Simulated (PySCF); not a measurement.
In(TeMe2)H3, C2H9InTe.
SMILES: `[H][In]([H])([H])<-[Te](C)C`

The closed-shell ground state was solved at several levels (PySCF, density fitting, gas phase). Geometry: PBE0-D3(BJ)/def2-SVP; no solvent, vibrations or thermal averaging. Atoms past krypton carry effective core potentials; spin–orbit coupling is left out.

```csv
level,basis functions,HOMO (eV),LUMO (eV),gap (eV),dipole (D)
"KT2/pcSseg-1 (def2-TZVP on In, def2-TZVP on Te)",179,-6.05,-2.05,4.00,4.27
CAM-B3LYP/def2-SVPD,179,-8.16,-0.24,7.92,4.20
```

Q: Estimate the row for PBE0/pcSseg-1 (def2-TZVP on In, def2-TZVP on Te), a basis of 179 functions; the other rows only guide the guess.

A: HOMO -6.98 eV, LUMO -1.09 eV, gap 5.89 eV, dipole 4.25 D.

Q: Over all these levels, which gives the widest orbital gap and which the narrowest?

A: CAM-B3LYP/def2-SVPD (range-separated hybrid) has the widest, 7.92 eV, and KT2/pcSseg-1 (def2-TZVP on In, def2-TZVP on Te) (GGA) the narrowest, 4.00 eV. Functional and basis both differ between the two, so the spread mixes both effects.

Q: How far do the dipole and the HOMO energy spread over the levels?

A: The dipole runs from 4.20 to 4.27 D (mean 4.24 D) and the HOMO from -8.16 to -6.05 eV.

Run times: 3 timed runs behind this (inputs of 13 atoms) needed 52 s to 6.1 min of wall time each, on one thread of Arm Neoverse N1. Among them: TDDFT CAM-B3LYP/def2-SVPD, 6.1 min. The hosts were shared with other jobs.
